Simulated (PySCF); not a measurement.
Calculation: PBE-D3(BJ)/def2-TZVP // PBE-D3(BJ)/def2-SVP in PySCF. Gas-phase values, no solvent. One relaxed conformer stands for a flexible species; it need not be the lowest. Excitations are Tamm–Dancoff values on a coarser integration grid. The basis has no diffuse functions, so Rydberg states are missing or too high.

Reference species: [Ga(F)3(pyridine)] (neutral, multiplicity 1).

The HOMO–LUMO gap is 4.48 eV and the T1 excitation (TDA) is 4.15 eV. The S1 excitation (TDA) is 4.49 eV and the HOMO comes out as -7.93 eV.

Changed species: [Ga(F)3(H2O)] (adduct with H2O; the reference has adduct with pyridine).

Problem. What does the change do to the HOMO–LUMO gap, T1 excitation (TDA), S1 excitation (TDA) and HOMO?

Solution. the HOMO–LUMO gap rises by 1.99 eV, to 6.47 eV; the T1 excitation (TDA) increases by 2.18 eV, to 6.33 eV; the S1 excitation (TDA) rises by 2.08 eV, to 6.57 eV; the HOMO decreases by 0.84 eV, to -8.77 eV.
